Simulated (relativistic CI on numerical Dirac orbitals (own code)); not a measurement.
**Rf II: computed level list**

Computed by Dirac-Coulomb-Breit CI, KLI orbitals optimised for each configuration, model QED (radiative potential, 1s self-energy scaled to tabulated hydrogen-like ionisation energies), valence Slater integrals scaled by 0.85, P86 correlation energy added to each configuration (own radial code, finite nucleus).

Configurations in the expansion (outside the closed core [Rn] 5f14): 6d7s², 6d²7s, 6d³, 6d7s7p, 7s²7p, 6d²7p, 6d7s7d, 7s²6f, 7s²8p, 7s²8s, 6d7s7f, 7s²9s, 6d7s8s, 7s²7d, 6d²7d, 7s²8d, 7s²9p, 6d²6f, 7s²10s, 6d7s8p, 7s²9d, 7s²10p, 6d²8s, 7s²6g, 7s7p7d, 6d7s6f, 7s²7f, 7s²10d, 6d7s9s, 6d²7f, 6d7p², 7p³, 6f7p², 7p²8p, 7s7p², 7p²7d, 6d7d², 7p7d², 6f7d², 7d²8p, 6d6f², 6f²7p, 6f³, 6f²8p, 6d7f², 7p7f², 6f7f², 7f²8p, 7s6f7p, 6f7p7d. Double excitations out of closed p, d and f shells are left out; levels of such configurations are missing from the list, as are those of other unlisted configurations, and high levels can miss mixing partners. These lack a partner that the ground configuration has and come out too high: 7s²8s, 7s²9s, 7s²8d, 7s²9p, 7s²10s.

The lowest level is 6d7s² ²D3/2, with 90 % of that term; Hund's rules for 6d7s² give ²D with J = 3/2, in agreement.

```csv
No.,Configuration,Term,J,E (cm⁻¹),%,Next component (%),Landé g
1,6d7s²,²D,3/2,0.0,90,5 6d²7s ²D,0.799
2,6d7s²,²D,5/2,5254.1,87,8 6d²7s ²D,1.200
3,6d²7s,⁴F,3/2,14255.6,95,4 ²D,0.419
4,6d²7s,⁴F,5/2,15789.1,93,3 ²F,1.031
5,7s²7p,²P°,1/2,16374.6,82,11 6d7s7p ²P°,0.653
6,6d²7s,⁴F,7/2,18287.6,98,2 ²F,1.235
7,6d²7s,⁴F,9/2,21106.6,95,4 ²G,1.324
8,6d²7s,⁴P,1/2,21898.1,89,5 ²S,2.583
9,6d²7s,⁴P,5/2,23818.0,55,26 ²D,1.386
10,6d²7s,⁴P,3/2,23852.4,93,5 ²D,1.678
11,6d7s7p,⁴F°,3/2,26298.5,79,14 ²D°,0.501
12,6d²7s,²F,5/2,26602.2,68,23 ⁴P,1.036
13,6d²7s,²D,3/2,26899.2,55,21 ²P,0.971
14,6d²7s,²P,1/2,29083.0,71,21 6d³ ²P,0.775
15,6d²7s,²G,7/2,29171.9,62,31 ²F,0.975
16,6d7s7p,⁴F°,5/2,29668.2,62,18 ²D°,1.066
17,7s²7p,²P°,3/2,30522.0,55,16 6d7s7p ²P°,1.319
18,6d²7s,²G,9/2,30645.0,90,5 6d³ ²G,1.121
19,6d²7s,²D,5/2,30883.1,55,21 ⁴P,1.234
20,6d²7s,²P,3/2,32784.9,52,23 ²D,1.199
21,6d²7s,²F,7/2,32807.9,58,30 ²G,1.059
22,6d7s7p,⁴D°,1/2,35628.2,84,6 7s²7p ²P°,0.181
23,6d7s7p,⁴P°,5/2,35820.6,34,28 ⁴D°,1.358
24,6d7s7p,⁴F°,7/2,37191.8,71,19 ⁴D°,1.267
25,6d7s7p,⁴D°,3/2,37218.0,52,28 7s²7p ²P°,1.279
26,6d³,⁴F,3/2,39699.5,89,7 ²D,0.442
27,6d7s7p,²D°,3/2,39966.8,56,14 ²P°,0.871
28,6d7s7p,⁴F°,5/2,40421.8,22,20 ²F°,1.085
29,6d²7s,²S,1/2,41363.1,76,7 7s7p² ²S,1.999
30,6d³,⁴F,5/2,41741.9,95,3 ²D,1.035
31,6d³,⁴F,7/2,43906.8,94,4 ²G,1.222
32,6d7s7p,⁴D°,5/2,43967.5,34,18 ²F°,1.165
33,6d7s7p,⁴D°,7/2,45418.5,61,23 ⁴F°,1.345
34,6d7s7p,⁴P°,3/2,45449.5,59,23 ⁴D°,1.508
35,6d7s7p,⁴P°,1/2,45544.9,91,6 ⁴D°,2.481
36,6d³,⁴F,9/2,45847.2,81,14 ²G,1.287
37,6d7s7p,⁴F°,9/2,47527.9,99,1 6d²7p ⁴F°,1.334
38,6d³,⁴P,3/2,48234.6,72,9 ²D,1.549
39,6d³,⁴P,1/2,48348.7,92,3 ²P,2.547
40,6d7s7p,²D°,3/2,48561.4,48,25 6d²7p ²D°,0.883
41,6d²7p,⁴G°,5/2,49175.8,32,25 6d7s7p ⁴P°,1.052
42,6d³,⁴P,5/2,50279.0,87,8 ²D,1.556
43,6d³,²H,9/2,50726.2,63,23 ²G,1.012
44,6d³,²G,7/2,50784.0,86,5 6d²7s ²G,0.911
45,6d7s7p,²D°,5/2,51310.3,24,21 ²F°,1.082
46,6d³,²D,3/2,52518.6,60,20 ⁴P,0.989
47,6d7s7p,²F°,7/2,52828.1,37,32 6d²7p ⁴G°,1.103
48,6d7s7p,²P°,1/2,53752.8,64,24 6d²7p ²P°,0.645
49,6d7s7p,²F°,5/2,53918.1,55,26 6d²7p ⁴G°,0.825
50,6d³,²H,11/2,54503.5,100,,1.091
51,6d7s7p,²F°,7/2,54651.5,54,20 6d²7p ⁴G°,1.148
52,6d7s7p,²P°,3/2,54688.0,48,20 6d²7p ²P°,1.213
53,6d³,²D,5/2,55759.5,81,6 ⁴P,1.212
54,6d³,²G,9/2,56116.0,57,34 ²H,1.055
55,6d7s7p,²F°,5/2,56412.6,27,26 6d²7p ²D°,1.104
56,6d7s7p,²F°,7/2,56746.5,35,28 6d²7p ⁴G°,1.106
57,6d³,²P,1/2,57058.2,66,18 6d²7s ²P,0.807
58,6d³,²F,5/2,59215.6,70,19 ²D,0.945
59,6d²7p,⁴F°,3/2,59464.8,60,12 6d7s7p ²D°,0.694
60,6d²7p,⁴G°,9/2,59862.6,55,20 ²G°,1.156
61,6d7s7p,²P°,1/2,59987.1,58,12 6d²7p ⁴D°,0.710
62,6d³,²F,7/2,60200.6,90,4 6d²7s ²F,1.137
63,6d7s7p,²P°,3/2,60767.7,45,13 6d²7p ⁴F°,1.155
64,6d³,²P,3/2,60957.3,59,14 6d²7s ²P,1.265
65,7s7p²,⁴P,1/2,61023.3,79,8 6d²7s ²S,2.475
66,6d²7p,²S°,1/2,61329.4,46,40 ⁴P°,2.084
67,6d²7p,⁴F°,5/2,61610.3,28,26 6d7s7p ²D°,1.133
68,6d²7p,⁴D°,1/2,61692.5,73,18 6d7s7p ²P°,0.208
69,6d²7p,⁴D°,3/2,62012.3,54,16 ²D°,1.168
70,6d²7p,⁴F°,5/2,62923.7,46,17 ²D°,1.064
```

Energies count from the lowest computed level; ° marks odd parity.

The mean weight of the leading LS term, summed over parents, in these 70 levels is 66 %, and that of the leading jj configuration (from the same eigenvectors) 64 %.

Correlation outside the listed configurations is missing or only estimated: errors of thousands of cm⁻¹ between configurations and terms are usual at this charge. Rates and lifetimes follow the computed energies and can be off by large factors. The fine structure of a lone outer electron comes out too small, for d and f at times inverted, and misplaced configurations move strength between like terms.

LS names give the leading component of a level, which can be under half, so a name can repeat, a term be missing and a line seem to break the LS rules.

Run time: the run behind this took 8.8 s of wall time on one thread of Intel Xeon Platinum 8559C (Emerald Rapids). The host was shared with other jobs.
